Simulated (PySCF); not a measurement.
CLi6.

```xyz
7

C      0.0000     0.0000     0.0000
Li     0.0000     1.9838     0.0000
Li     0.0000    -1.9838     0.0000
Li    -1.9838     0.0000     0.0000
Li     1.9838     0.0000     0.0000
Li     0.0000     0.0000     1.9838
Li     0.0000     0.0000    -1.9838
```

Coordinates come from a B3LYP-D3(BJ)/def2-TZVP optimisation.

Calculation: PySCF with B3LYP/pcSseg-2. Non-relativistic, no solvent.

### Question
Give the absolute GIAO shielding of each atom: isotropic value and principal components (ppm). (The exact figures need the calculation; the answer reports its results.)

### Answer

```csv
atom,σ(iso),σ11,σ22,σ33,span
C1,115.6,115.6,115.6,115.6,0.0
Li2,95.0,87.0,87.0,110.8,23.8
Li3,95.0,87.0,87.0,110.8,23.8
Li4,95.0,87.0,87.0,110.8,23.8
Li5,95.0,87.0,87.0,110.8,23.8
Li6,95.0,87.0,87.0,110.8,23.8
Li7,95.0,87.0,87.0,110.8,23.8
```
